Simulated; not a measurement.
Ionisation ladder of promethium, from Pm22+ to Pm43+. Each ion is in the ground configuration listed by NIST, and IE = E(next ion) - E(this ion). All-electron calculation, Dirac Kohn-Sham, relativistic LDA (MacDonald-Vosko exchange, VWN5 correlation), spin-unpolarised, spherical densities, finite nucleus; open shells fill j = l - 1/2 first; Fermi nuclear charge, rms radius 4.962 fm. Program: a radial shooting solver on a logarithmic mesh with Libxc functionals.

species	configuration	IE, Delta-SCF (eV)	<r> HOMO (bohr)	IE, NIST (eV)	kind	error (eV)
Pm22+	[Kr] 4d3	690.61	0.585	689	theory	+1.6
Pm23+	[Kr] 4d2	729.67	0.578	730	theory	-0.3
Pm24+	[Kr] 4d1	769.33	0.572	767	theory	+2.3
Pm25+	[Kr]	917.77	0.566	916	theory	+1.8
Pm26+	[Ar] 3d10 4s2 4p5	958.35	0.561	956	theory	+2.4
Pm27+	[Ar] 3d10 4s2 4p4	999.29	0.556	998	theory	+1.3
Pm28+	[Ar] 3d10 4s2 4p3	1040.5	0.552	1040	theory	+0.5
Pm29+	[Ar] 3d10 4s2 4p2	1117.7	0.530	1113	theory	+4.7
Pm30+	[Ar] 3d10 4s2 4p1	1160.7	0.526	1158	theory	+2.7
Pm31+	[Ar] 3d10 4s2	1268.8	0.522	1261	theory	+7.8
Pm32+	[Ar] 3d10 4s1	1310.9	0.519	1309	semi-emp.	+2.2
Pm33+	[Ar] 3d10	2249.4	0.230	2251	theory	-1.6
Pm34+	[Ar] 3d9	2347.4	0.228	2344	theory	+3.4
Pm35+	[Ar] 3d8	2447.0	0.226	2443	theory	+4.0
Pm36+	[Ar] 3d7	2548.0	0.223	2549	theory	-1.0
Pm37+	[Ar] 3d6	2650.5	0.221	2652	theory	-1.5
Pm38+	[Ar] 3d5	2754.4	0.219	2755	theory	-0.6
Pm39+	[Ar] 3d4	2890.7	0.214	2892	theory	-1.3
Pm40+	[Ar] 3d3	2999.0	0.212	2997	theory	+2.0
Pm41+	[Ar] 3d2	3108.7	0.210	3112	theory	-3.3
Pm42+	[Ar] 3d1	3219.7	0.208	3219	theory	+0.7
Pm43+	[Ar]	3519.7	0.238	3519	theory	+0.7

Reference values: NIST Atomic Spectra Database (exp. = measured, semi-emp. = semi-empirical, theory = theoretical value adopted there). Errors are taken from the NIST values before rounding. The ionisation energy per charge of the ion left behind rises most, in proportion, at Pm33+ ([Ar] 3d10), from 39.723 to 66.160 eV. Spin polarisation and multiplet splitting are left out, so open shells lie too high by an amount that depends on their filling.

Beside tabulated values, note that spin-unpolarised runs miss the spin-polarisation part of the exchange energy of open shells.

Run times: 23 timed runs behind this took 0.06 to 0.11 s of wall time each (median 0.08 s), on one thread (processor not recorded).
